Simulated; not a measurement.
Reactions of GeH6SSi, SMILES `S[SiH2][GeH3]`.

Isolated molecules relaxed with PBE0-D4/def2-TZVP; ΔE leaves out vibrations. CCSD(T)/CBS is the MP2 limit (def2-TZVPP, def2-QZVPP) plus CCSD(T) − MP2 in def2-TZVPP, frozen cores. This one scheme is used for every species. def2 core potentials past Kr. For Ge, Se, Sn outer-core shells are correlated without core-valence functions, which leaves a few kJ/mol of doubt a bond. Scalar relativity is left out up to krypton. One conformer a species, not always the lowest.

Q: Order these by ΔE at CCSD(T)/CBS, lowest first. (Estimate.)
A. `S[SiH2][GeH3]` + `CN[SiH2]O` → `C[N]([GeH3])[SiH2]O` + `[SiH3]S`
B. `S[SiH2][GeH3]` + `Cl[SiH2][SnH3]` → `Cl[SiH2][GeH3]` + `S[SiH2][SnH3]`
C. `S[SiH2][GeH3]` + `O=C[SeH]` → `O=C[Se][GeH3]` + `[SiH3]S`
D. `S[SiH2][GeH3]` + `N=C=S` → `S=C=[N][GeH3]` + `[SiH3]S`
E. `S[SiH2][GeH3]` + `F[SiH2]OC[SeH]` → `S[SiH2]C[SeH]` + `F[SiH2][O][GeH3]`
F. `S[SiH2][GeH3]` + `C=CO[SiH2][SiH3]` → `[SiH3][SiH2]O[SiH2]S` + `C=[CH][GeH3]`
G. `S[SiH2][GeH3]` + H₂O → `O[SiH2]S` + GeH₄

A: F (-1.61 eV), E (-1.14 eV), G (-0.83 eV), C (-0.51 eV), D (-0.33 eV), B (-0.01 eV), A (+0.09 eV).

Largest T1 diagnostic: 0.019, for `N=C=S`.

Wall-clock times of runs on species here: PBE0-D4/def2-TZVP vibrational analysis (16 runs), 0.8 s to 4.4 min each. They ran on 2 to 4 threads of various AMD EPYC, Arm Neoverse and Intel Xeon processors (where recorded). Some shared hosts; development build.
